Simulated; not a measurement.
The mean radii <r> (bohr) of the occupied orbitals of an atom or ion are listed with their occupations. Method: scalar-relativistic Kohn-Sham, PBE, spin-unpolarised, spherical densities, point nucleus; computed with a radial shooting solver on a logarithmic mesh with Libxc functionals.

| orbital | occ. | <r> |
|---|---|---|
| 1s | 2 | 0.009712 |
| 2s | 2 | 0.04088 |
| 2p | 6 | 0.04156 |
| 3s | 2 | 0.1070 |
| 3p | 6 | 0.1173 |
| 3d | 10 | 0.1083 |
| 4s | 2 | 0.2284 |
| 4p | 6 | 0.2578 |
| 4d | 10 | 0.2663 |
| 4f | 14 | 0.2528 |
| 5s | 2 | 0.4511 |
| 5p | 6 | 0.5247 |
| 5d | 10 | 0.5922 |
| 6s | 2 | 0.9218 |
| 5f | 14 | 0.7093 |
| 6p | 6 | 1.163 |
| 7s | 2 | 2.345 |
| 6d | 9 | 1.693 |
| 7p | 1 | 4.161 |

Name the element and its charge.

Answer. Z = 112, copernicium, charge 0: Cn in [Rn] 5f14 6d9 7s2 7p1. The 1s radius gives Z: for a bare nucleus <r> = (2 gamma + 1)/(2Z) with gamma = sqrt(1 - (Z/c)^2), 0.009609 bohr for Z = 112, and screening makes it slightly larger (0.009712 here). The occupations add up to 112, and the charge is Z minus that.

The calculation behind this took 0.21 s of wall time on one thread (processor not recorded).
